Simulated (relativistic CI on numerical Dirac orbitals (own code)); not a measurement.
Pa XLIX: sensitivity of the levels to the model

Base calculation: Dirac-Coulomb-Breit CI, orbitals from a KLI potential per configuration, model QED (radiative potential, 1s self-energy scaled to tabulated hydrogen-like ionisation energies), unscaled Slater integrals.

Configuration list (outside the closed core [Ar] 3d10): 4s2.4p6.4d7, 4s2.4p6.4d6.4f, 4s2.4p5.4d8, 4s2.4p5.4d7.4f, 4s.4p6.4d8, 4s.4p6.4d7.4f, 4s2.4p6.4d6.5s, 4s2.4p6.4d5.4f.5s, 4s2.4p6.4d6.5p, 4s2.4p5.4d7.5s, 4s2.4p6.4d6.5f, 4p6.4d8.4f, 4s2.4p6.4d5.5s.5p, 4s.4p6.4d7.5s, 4s2.4p6.4d6.6s, 4p6.4d9, 4p5.4d10, 4p5.4d9.4f, 4s2.4p6.4d5.5s2, 4s2.4p6.4d4.4f.5s2, 4s2.4p5.4d5.4f.5s2, 4s.4p6.4d5.4f.5s2, 4p6.4d8.5s, 4p5.4d9.5s, 4p5.4d8.4f.5s, 4p6.4d7.5s2, 4p6.4d6.4f.5s2, 4p5.4d8.5s2, 4p5.4d7.4f.5s2. Double excitations out of closed p, d and f shells are left out; levels of such configurations are missing from the list, as are those of other unlisted configurations, and high levels can miss mixing partners.

Variants: (1) P86 correlation estimate; (2) configuration mixing switched off. Shifts of the energy above 4s2.4p6.4d7 4F_9/2, in cm⁻¹, for the lowest level and the first level of each name with at least 55 % of one term (blank where a level changes its place among those of its configuration and J or its character, or is not in the variant):

```tsv
Level	Base	Δ(1)	Δ(2)
4s2.4p6.4d7 4F_9/2	0	0	0
4s2.4p6.4d7 4F_7/2	410119	-11	-1842
4s2.4p6.4d7 4P_5/2	464142	-12	-2957
4s2.4p6.4d7 2H_11/2	477353	-3	+938
4s2.4p6.4d7 2F_7/2	510159	-13	-1447
4s2.4p6.4d7 2F_5/2	526693	-16	-2499
4s2.4p6.4d7 2D_3/2	615242	-39	-8312
4s2.4p6.4d7 4F_5/2	854394	-26	-4540
4s2.4p6.4d7 2H_9/2	894051	-19	-1694
4s2.4p5.4d8 4G°_11/2	2315870	+3550	+3542
```

At this charge energies of transitions that change n are usually good to better than 1 %, and those within a shell (Δn = 0) to a few per cent.

Ionisation energy from the two ground configurations alone: base 2695.24 eV; P86 correlation estimate 2697.5 eV. The NIST ASD value (theoretical) is 2696 eV.

LS names give the leading component of a level, which can be under half, so a name can repeat, a term be missing and a line seem to break the LS rules.

Run times: 3 timed runs behind this took 14 to 16 s of wall time each, on one thread of AMD EPYC 7R43 (Zen 3). The hosts were shared with other jobs.
